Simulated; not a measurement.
Trial structure: Ge(O)H2, start shape: T-shaped, trans H/O.

```xyz
4

Ge    -0.3846     0.0000    -0.0418
O     -0.3846     0.0000     1.6637
H     -0.3846     0.0000    -1.5801
H      1.1538     0.0000    -0.0418
```
Charge 0, spin multiplicity 1.

Calculation: PBE-D3(BJ)/def2-TZVP, restricted.

After 7 energy evaluations the energy has fallen by 157.3 kJ/mol and the intended bonds are there, in a shape that is trigonal planar. The end point (C2v): minimum.

Final distances Ge1–O2 1.654 Å, Ge1–H3 1.556 Å, Ge1–H4 1.556 Å; angles at Ge1 113, 123, 123°.

Bonds are judged by distance (1.2 times the sum of covalent radii, 1.32 for bridging hydrogen, 1.5 where pieces are held stiffly; atoms across a flat four-ring of two O, N, S or halogen bridges, and doubly bridged s-block atoms, are not joined).

The first relaxation and Hessian took roughly 21 core-seconds.
